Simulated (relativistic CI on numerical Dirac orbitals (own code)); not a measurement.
# One change at a time: Cn XXXVIII

Base calculation: Dirac-Coulomb-Breit CI, KLI orbitals optimised for each configuration, QED by a radiative potential, unscaled Slater integrals.

CI space (outside the closed core [Kr] 4d10 4f14): 5s²5p⁶5d⁷, 5s²5p⁶5d⁶5f, 5s²5p⁵5d⁸, 5s²5p⁴5d⁹, 5s²5p⁶5d⁶5g, 5s²5p⁶5d⁶6s, 5s5p⁶5d⁸, 5s²5p⁶5d⁵5f6s, 5s²5p⁶5d⁶6p, 5s²5p⁶5d⁵6s², 5p⁶5d⁹, 5s²5p⁶5d⁶6d, 5s²5p⁶5d⁵6p², 5s5p⁵5d⁹, 5s²5p⁶5d⁶7s, 5s5p⁶5d⁶6s². Levels of other configurations are missing.

Variants: (1) P86 correlation estimate; (2) QED terms removed; (3) only the first configuration. Shifts of the energy above 5s²5p⁶5d⁷ ⁴F9/2, in cm⁻¹, for the lowest level and the first level of each name with at least 55 % of one term (blank where a level changes its place among those of its configuration and J or its character, or is not in the variant):

```
            Level     Base  Δ(1)   Δ(2)   Δ(3)
  5s²5p⁶5d⁷ ⁴F9/2        0     0      0      0
  5s²5p⁶5d⁷ ⁴F7/2   297441     0   -541   -454
  5s²5p⁶5d⁷ ⁴P5/2   327155    +2   -540  +2452
 5s²5p⁶5d⁷ ²H11/2   341949     0   -538   -286
  5s²5p⁶5d⁷ ²F7/2   356654    +2   -536  +3296
  5s²5p⁶5d⁷ ²F5/2   363284    +4   -528  +4991
  5s²5p⁶5d⁷ ²D3/2   410976    +5   -521  +8782
  5s²5p⁶5d⁷ ⁴F5/2   614240     0  -1075   +497
  5s²5p⁶5d⁷ ²H9/2   642441     0  -1077    +46
5s²5p⁵5d⁸ ⁴G°11/2  1646406  +909  +3070
```

At this charge energies of transitions that change n are usually good to better than 1 %, and those within a shell (Δn = 0) to a few per cent. Terms inside the open d or f shell come out 10 to 20 % too wide with unscaled integrals.

Ionisation energy from the two ground configurations alone: base 1320.78 eV; P86 correlation estimate 1322.91 eV.

LS names give the leading component of a level, which can be under half, so a name can repeat, a term be missing and a line seem to break the LS rules.

Timing: 4 timed runs behind this needed 0.07 to 1.6 s of wall time each, on one thread (processor not recorded).
